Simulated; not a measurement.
Results of a calculation; reference values are marked as such.
Ds, 110 electrons, occupied as [Rn] 5f14 6d9 7d1 (a chosen configuration; the ground configuration is not known). Level of theory: Dirac Kohn-Sham, BLYP, spin-unpolarised, spherical densities, point nucleus; open shells fill j = l - 1/2 first (a radial shooting solver on a logarithmic mesh with Libxc functionals).

X-ray form factor f0, the Fourier transform of the density (f0(0) = 110):

| sin(theta)/lambda (1/angstrom) | f0 (electrons) |
|---|---|
| 0.05 | 107.835 |
| 0.1 | 104.401 |
| 0.15 | 99.745 |
| 0.2 | 94.517 |
| 0.25 | 89.257 |
| 0.3 | 84.234 |
| 0.4 | 75.239 |
| 0.5 | 67.635 |
| 0.6 | 61.213 |
| 0.8 | 51.120 |
| 1 | 43.754 |
| 1.25 | 37.092 |
| 1.5 | 32.070 |
| 2 | 24.267 |

The calculation behind this needed 0.38 s of wall time on one thread (processor not recorded).
